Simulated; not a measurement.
Compare A (`CC[O][Al]([F])[F]`) with its isomer B (`[OH][Al]([F])[CH2]CF`).

Calculated with an electronic-structure code (gas phase, PBE0-D4/def2-TZVP geometries, no zero-point term in ΔE). CCSD(T)/CBS adds triple-zeta CCSD(T) − MP2 to the extrapolated MP2 energy (def2 sets, frozen cores). Functionals use def2-TZVPP. B3LYP here is the variant with VWN-RPA as its local correlation; programs differ in this. One conformer a species, not always the lowest.

Problem. Which isomer does CCSD(T)/CBS put lower? Give the gap. (An estimate is asked.)

Solution. Computed: A, by 167.6 kJ/mol.

Problem. Give E(B) − E(A) in kJ/mol with B3LYP-D4, CCSD(T)/def2-TZVPP, ωB97M-V, BLYP-D4, LDA (SPW92), CCSD(T)/def2-SVP, r2SCAN-D4. (Estimate.)

Solution. Computed: B3LYP-D4 164.1, CCSD(T)/def2-TZVPP 166.9, ωB97M-V 158.3, BLYP-D4 160.3, LDA (SPW92) 148.3, CCSD(T)/def2-SVP 177.3, r2SCAN-D4 162.0. None reverses the order clearly.

Problem. Does the order hold for the free energy at 298.15 K (harmonic terms from PBE0-D4)? (Estimate.)

Solution. The program gave: Yes: G(B) − G(A) = +163.6 kJ/mol, for one conformer each. Modes under 60 cm⁻¹, often nearly free rotors, make the harmonic entropy too high.

Largest T1 diagnostic: 0.012.

In def2-TZVPP, CCSD(T) changes the Hartree–Fock value by −11.2 kJ/mol (the triples alone add −2.4 kJ/mol) and MP2 changes it by −6.5 kJ/mol. Leaving LDA and LC-ωPBE aside and taking each functional with its dispersion term where it has one, the values, not all of them listed here, spread over 21.8 kJ/mol, from PBE-D4 to BHLYP-D4.

Wall-clock times of runs on species here (11 atoms): PBE-D4/def2-TZVPP single point (2 runs), 2.2 to 2.8 s each; BLYP-D4/def2-TZVPP single point (2 runs), 1.8 to 10 s each; CCSD(T)/def2-SVP single point (2 runs), 6.5 to 22 s each; CCSD(T)/def2-TZVPP single point (2 runs), 3.5 to 5 min each. They ran on 4 threads of Arm Neoverse V1 or Arm Neoverse V2 (where recorded). Some hosts were shared, and the program was a development build.
